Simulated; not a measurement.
Steps of a relaxation of `CO[SiH](F)[Se]C` with RKS PBE0-D4/def2-TZVP.

```sh
$ dft run in.yaml --threads 2 --pin off --events-out ev --progress --plain --max-ram 22528MiB --backend cuda --devices 0, --max-vram 18GiB
```

```yaml
crystal:
  periodic: [false, false, false]
  atoms:
    - {symbol: C, position_ang: [0.213200, 2.143910, -1.544780]}
    - {symbol: O, position_ang: [0.765730, 1.672140, -0.353400]}
    - {symbol: Si, position_ang: [0.237800, 0.512700, 0.618650]}
    - {symbol: F, position_ang: [1.549670, 0.170150, 1.467490]}
    - {symbol: Se, position_ang: [-0.442440, -1.284420, -0.572640]}
    - {symbol: C, position_ang: [-0.449040, -2.571570, 0.900310]}
    - {symbol: H, position_ang: [-0.594310, 2.848080, -1.332200]}
    - {symbol: H, position_ang: [1.000620, 2.652800, -2.101320]}
    - {symbol: H, position_ang: [-0.182410, 1.319490, -2.146110]}
    - {symbol: H, position_ang: [-0.744540, 0.951240, 1.595210]}
    - {symbol: H, position_ang: [0.548960, -2.626010, 1.323690]}
    - {symbol: H, position_ang: [-1.164990, -2.253050, 1.651680]}
    - {symbol: H, position_ang: [-0.738250, -3.535470, 0.493420]}
basis:
  gaussian: {orbitals: def2-TZVP}
hamiltonian: {xc: pbe0, dispersion: d4}
relax: {f_tol: 0.005, max_steps: 150}
```

Positions (Å) and forces (eV/Å) along the path, 12 of 31 steps:

```xyz
13
step=1 energy=-80167.8159 eV
C     0.213    2.144   -1.545   -0.146    0.073   -0.207
O     0.766    1.672   -0.353    0.077    0.277   -0.062
Si    0.238    0.513    0.619    0.858   -0.568    0.250
F     1.550    0.170    1.467   -0.259   -0.219    0.081
Se   -0.442   -1.284   -0.573   -0.007    0.038   -0.226
C    -0.449   -2.572    0.900    0.061    0.245    0.164
H    -0.594    2.848   -1.332   -0.053    0.081   -0.113
H     1.001    2.653   -2.101   -0.058    0.019   -0.085
H    -0.182    1.319   -2.146   -0.007    0.060   -0.139
H    -0.745    0.951    1.595   -0.406    0.152    0.305
H     0.549   -2.626    1.324    0.042   -0.071    0.043
H    -1.165   -2.253    1.652   -0.066   -0.072    0.088
H    -0.738   -3.535    0.493   -0.036   -0.015   -0.099
13
step=3 energy=-80167.8711 eV
C     0.195    2.150   -1.548   -0.023   -0.006   -0.080
O     0.767    1.688   -0.346   -0.107    0.070   -0.072
Si    0.303    0.474    0.618    0.127    0.018    0.088
F     1.595    0.097    1.475   -0.144   -0.031   -0.030
Se   -0.387   -1.289   -0.607    0.053   -0.048    0.022
C    -0.461   -2.529    0.916   -0.033   -0.014    0.000
H    -0.660    2.807   -1.355    0.035   -0.048    0.035
H     0.954    2.719   -2.090   -0.006   -0.015    0.043
H    -0.135    1.324   -2.189    0.016    0.018    0.061
H    -0.733    0.868    1.606    0.083    0.007   -0.020
H     0.521   -2.612    1.376   -0.023    0.012   -0.026
H    -1.203   -2.205    1.643    0.018    0.020   -0.033
H    -0.755   -3.491    0.500    0.004    0.017    0.012
13
step=6 energy=-80167.8838 eV
C     0.158    2.126   -1.541   -0.050    0.029   -0.040
O     0.757    1.729   -0.328    0.013   -0.055    0.040
Si    0.399    0.467    0.623   -0.049    0.062   -0.058
F     1.706    0.127    1.465    0.031    0.022   -0.005
Se   -0.217   -1.302   -0.635    0.003   -0.036    0.053
C    -0.505   -2.495    0.900    0.009    0.045    0.011
H    -0.785    2.655   -1.356    0.103   -0.060   -0.023
H     0.849    2.801   -2.052   -0.067   -0.056    0.031
H    -0.042    1.266   -2.193    0.018    0.079    0.045
H    -0.633    0.794    1.634    0.001   -0.027    0.000
H     0.429   -2.635    1.441   -0.061    0.008   -0.025
H    -1.278   -2.088    1.553    0.052   -0.026   -0.029
H    -0.838   -3.445    0.487   -0.004    0.016    0.001
13
step=10 energy=-80167.8908 eV
C     0.131    2.118   -1.531   -0.001   -0.003   -0.038
O     0.782    1.722   -0.347    0.017   -0.013    0.034
Si    0.469    0.454    0.608   -0.070   -0.059    0.041
F     1.780    0.227    1.481   -0.009    0.012    0.003
Se   -0.025   -1.367   -0.633    0.028    0.047    0.018
C    -0.531   -2.479    0.900   -0.004   -0.026    0.007
H    -0.858    2.536   -1.322    0.001    0.002    0.023
H     0.745    2.885   -2.004   -0.014    0.016   -0.034
H     0.016    1.280   -2.225    0.003    0.009   -0.001
H    -0.620    0.703    1.588    0.059   -0.008   -0.048
H     0.354   -2.746    1.476   -0.045    0.013   -0.020
H    -1.255   -1.954    1.523    0.026   -0.029   -0.015
H    -0.988   -3.377    0.486    0.010    0.039    0.031
13
step=13 energy=-80167.8803 eV rejected
C     0.122    2.121   -1.517   -0.383    0.287   -0.360
O     0.858    1.659   -0.420    0.042   -0.333    0.535
Si    0.510    0.423    0.592    0.183    0.202   -0.411
F     1.776    0.284    1.544   -0.031    0.043   -0.038
Se    0.135   -1.433   -0.619    0.006   -0.077    0.021
C    -0.536   -2.471    0.907    0.053    0.067    0.026
H    -0.846    2.543   -1.213    0.115   -0.078    0.031
H     0.685    2.915   -2.018    0.057   -0.086    0.147
H    -0.071    1.336   -2.256    0.042   -0.093    0.091
H    -0.647    0.621    1.493   -0.024    0.155    0.012
H     0.297   -2.782    1.534   -0.042   -0.002   -0.018
H    -1.247   -1.876    1.479    0.016   -0.034   -0.017
H    -1.037   -3.341    0.494   -0.036   -0.052   -0.020
13
step=17 energy=-80167.8992 eV
C     0.099    2.111   -1.505   -0.008    0.015   -0.004
O     0.899    1.656   -0.436   -0.009   -0.019    0.002
Si    0.559    0.434    0.575    0.013    0.018    0.017
F     1.815    0.323    1.545   -0.029    0.000   -0.026
Se    0.212   -1.458   -0.596   -0.003   -0.019    0.021
C    -0.554   -2.475    0.897    0.010   -0.005    0.005
H    -0.860    2.501   -1.147    0.018   -0.011   -0.002
H     0.637    2.916   -2.007   -0.004   -0.006    0.010
H    -0.095    1.312   -2.227   -0.004    0.000    0.012
H    -0.613    0.693    1.446    0.010    0.003   -0.006
H     0.236   -2.789    1.576   -0.037    0.007   -0.021
H    -1.298   -1.877    1.422    0.027   -0.004   -0.018
H    -1.036   -3.347    0.458    0.016    0.020    0.009
13
step=19 energy=-80167.9001 eV
C     0.085    2.104   -1.496   -0.016    0.013   -0.007
O     0.916    1.644   -0.451    0.001   -0.008    0.011
Si    0.587    0.429    0.571    0.025    0.015   -0.010
F     1.836    0.352    1.552   -0.022    0.001   -0.019
Se    0.285   -1.482   -0.582   -0.018   -0.018    0.049
C    -0.562   -2.466    0.890    0.017    0.010    0.006
H    -0.863    2.491   -1.109    0.020   -0.007   -0.005
H     0.609    2.911   -2.009   -0.005   -0.010    0.011
H    -0.129    1.307   -2.215    0.001    0.001    0.010
H    -0.599    0.679    1.426   -0.002   -0.002   -0.002
H     0.191   -2.789    1.606   -0.034    0.016   -0.033
H    -1.314   -1.845    1.375    0.029   -0.015   -0.015
H    -1.043   -3.333    0.442    0.004    0.004    0.004
13
step=23 energy=-80167.9005 eV
C     0.079    2.100   -1.493   -0.001    0.000   -0.001
O     0.924    1.640   -0.459    0.002    0.007   -0.001
Si    0.596    0.432    0.571   -0.007   -0.008    0.006
F     1.834    0.380    1.567    0.002    0.000    0.001
Se    0.329   -1.494   -0.565    0.003   -0.001   -0.007
C    -0.560   -2.468    0.885   -0.004   -0.003    0.006
H    -0.854    2.506   -1.090    0.002   -0.001   -0.001
H     0.605    2.894   -2.025    0.000   -0.001    0.000
H    -0.161    1.299   -2.197   -0.001    0.000    0.000
H    -0.606    0.675    1.406    0.002    0.002   -0.001
H     0.175   -2.821    1.604    0.000    0.002   -0.001
H    -1.295   -1.829    1.371    0.001    0.000    0.000
H    -1.065   -3.314    0.424    0.002    0.003   -0.001
13
step=24 energy=-80167.9005 eV
C     0.080    2.100   -1.493   -0.001   -0.001   -0.001
O     0.923    1.640   -0.458    0.002    0.005    0.000
Si    0.596    0.431    0.571   -0.003   -0.004    0.002
F     1.833    0.378    1.567    0.001    0.000    0.000
Se    0.327   -1.494   -0.567    0.001    0.000   -0.002
C    -0.560   -2.467    0.885   -0.002   -0.003    0.003
H    -0.854    2.506   -1.091    0.001    0.000    0.000
H     0.605    2.894   -2.024    0.000   -0.001    0.000
H    -0.160    1.299   -2.198   -0.001    0.000    0.000
H    -0.606    0.675    1.407    0.001    0.001   -0.001
H     0.176   -2.818    1.604   -0.001    0.001   -0.001
H    -1.296   -1.829    1.371    0.001    0.000   -0.001
H    -1.064   -3.315    0.425    0.001    0.001    0.000
13
step=26 energy=-80167.9006 eV
C     0.080    2.101   -1.492    0.001    0.000   -0.002
O     0.923    1.641   -0.457   -0.003   -0.002    0.003
Si    0.594    0.431    0.571    0.004    0.005   -0.005
F     1.831    0.376    1.568    0.001   -0.001    0.001
Se    0.325   -1.493   -0.568   -0.001    0.000    0.003
C    -0.559   -2.467    0.885    0.000    0.001    0.001
H    -0.851    2.513   -1.091    0.000    0.000    0.000
H     0.609    2.889   -2.029    0.000   -0.001    0.000
H    -0.165    1.297   -2.193    0.000    0.000    0.001
H    -0.608    0.675    1.407   -0.001   -0.001    0.000
H     0.179   -2.817    1.602   -0.001   -0.001   -0.001
H    -1.296   -1.830    1.371    0.001    0.000   -0.002
H    -1.062   -3.316    0.425    0.000   -0.002    0.000
13
step=28 energy=-80167.9006 eV
C     0.080    2.101   -1.491    0.001    0.002   -0.003
O     0.922    1.643   -0.455   -0.005   -0.005    0.002
Si    0.593    0.432    0.572    0.004    0.005   -0.003
F     1.829    0.378    1.570    0.000    0.000    0.001
Se    0.327   -1.492   -0.568    0.000   -0.001    0.001
C    -0.558   -2.468    0.883    0.000    0.003   -0.002
H    -0.846    2.525   -1.090    0.002    0.000   -0.001
H     0.614    2.879   -2.037   -0.001   -0.002    0.001
H    -0.176    1.293   -2.184    0.001    0.002    0.002
H    -0.609    0.675    1.407   -0.001   -0.001    0.001
H     0.180   -2.816    1.602    0.001   -0.002    0.001
H    -1.296   -1.832    1.368   -0.001    0.000    0.000
H    -1.058   -3.317    0.423    0.000   -0.001    0.000
13
step=31 energy=-80167.9006 eV
C     0.077    2.099   -1.490    0.000    0.002   -0.002
O     0.919    1.645   -0.451   -0.001    0.002   -0.002
Si    0.595    0.433    0.576    0.000   -0.001    0.000
F     1.832    0.383    1.572    0.000    0.001   -0.001
Se    0.336   -1.491   -0.567   -0.001    0.002    0.003
C    -0.558   -2.467    0.879    0.000   -0.005    0.000
H    -0.840    2.543   -1.089    0.004   -0.002   -0.003
H     0.619    2.862   -2.050   -0.003   -0.004    0.003
H    -0.194    1.285   -2.170    0.001    0.004    0.003
H    -0.608    0.670    1.412    0.000   -0.001   -0.001
H     0.175   -2.814    1.604   -0.001    0.001   -0.001
H    -1.301   -1.832    1.359    0.001    0.000   -0.001
H    -1.053   -3.318    0.416    0.000    0.001    0.001
```

It took 100 s on 2 threads of an AMD EPYC 7R13 on a shared host and a share of an NVIDIA H100 80 GB, with 0.96 GiB of host memory at the peak.
